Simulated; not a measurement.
Two isomers of C3H9BO: A = `BCCOC`, B = `BOC(C)C`.

Calculated with an electronic-structure code (gas phase, PBE0-D4/def2-TZVP geometries, no zero-point term in ΔE). CCSD(T)/CBS is the MP2 limit (def2-TZVPP, def2-QZVPP) plus CCSD(T) − MP2 in def2-TZVPP, frozen cores. Functionals use def2-TZVPP. One conformer a species, not always the lowest.

A:

```xyz
14

B     2.177    1.262   -0.236
C     1.047    0.574    0.572
C    -0.088   -0.035   -0.212
O    -1.010   -0.620    0.673
C    -2.093   -1.204    0.007
H     2.170    1.302   -1.435
H     3.093    1.769    0.345
H     1.516   -0.191    1.211
H     0.658    1.300    1.301
H    -0.589    0.735   -0.821
H     0.294   -0.794   -0.913
H    -2.654   -0.463   -0.580
H    -1.766   -2.004   -0.673
H    -2.755   -1.631    0.761
```

B:

Z-matrix (Å, degrees):
```
C
O 1 1.430
C 1 1.512 2 108.3
C 1 1.512 2 108.3 3 -122.5
H 1 1.097 2 108.1 3 118.7
B 2 1.338 1 122.4 3 -119.4
H 3 1.092 1 110.4 2 -179.9
H 3 1.092 1 110.8 2 60.0
H 3 1.093 1 110.3 2 -60.0
H 4 1.092 1 110.8 2 -60.1
H 4 1.092 1 110.4 2 179.8
H 4 1.092 1 110.3 2 59.9
H 6 1.204 2 120.3 1 -0.0
H 6 1.197 2 117.1 1 180.0
```

**Question.** Which is lower in electronic energy at CCSD(T)/CBS, and by how much? (An estimate is asked.)

**Answer.** The calculation gave: B, by 49.4 kcal/mol.

**Question.** Give E(B) − E(A) in kcal/mol with ωB97M-V, MP2/def2-TZVPP, PBE-D4, BLYP-D4, B2PLYP, CCSD/def2-TZVPP, CCSD(T)/def2-SVP. (Best estimate.)

**Answer.** The program gave: ωB97M-V -48.5, MP2/def2-TZVPP -50.5, PBE-D4 -47.5, BLYP-D4 -48.4, B2PLYP -49.0, CCSD/def2-TZVPP -48.8, CCSD(T)/def2-SVP -52.5. None reverses the order clearly.

**Question.** Does the order hold for the free energy at 298.15 K (harmonic terms from PBE0-D4)? (An estimate is asked.)

**Answer.** The calculation gave: Yes: G(B) − G(A) = -46.8 kcal/mol, for one conformer each. Modes under 60 cm⁻¹, often nearly free rotors, make the harmonic entropy too high.

Largest T1 diagnostic: 0.012.

Leaving LDA and LC-ωPBE aside and taking each functional with its dispersion term where it has one, the values, not all of them listed here, spread over 1.7 kcal/mol, from B2PLYP to revPBE-D4. LDA lies −2.2 kcal/mol from PBE without D4. The D4 term adds −0.7 kcal/mol with B3LYP and −0.4 kcal/mol with PBE0; it sums over pairs of atoms, weighted by their polarisabilities, and B3LYP, whose exchange is more repulsive, gets the larger term.

B3LYP here is the variant with VWN-RPA as its local correlation; programs differ in this.

Wall-clock times of runs on species here (14 atoms): revPBE-D4/def2-TZVPP single point (2 runs), 1.8 to 1.9 s each; LC-wPBE/def2-TZVPP single point, 2.3 s; PBE0-D4/def2-TZVPP single point (2 runs), 2.3 to 2.9 s each; wB97M-V/def2-TZVPP single point (2 runs), 8.5 to 11 s each; MP2/def2-QZVPP single point (2 runs), 22 to 31 s each; CCSD(T)/def2-TZVPP single point (2 runs), 2 to 3.6 min each. They ran on 4 threads of Intel Xeon at 2.6 GHz (where recorded). Some hosts were shared, so the times are rough. The program was a development build.
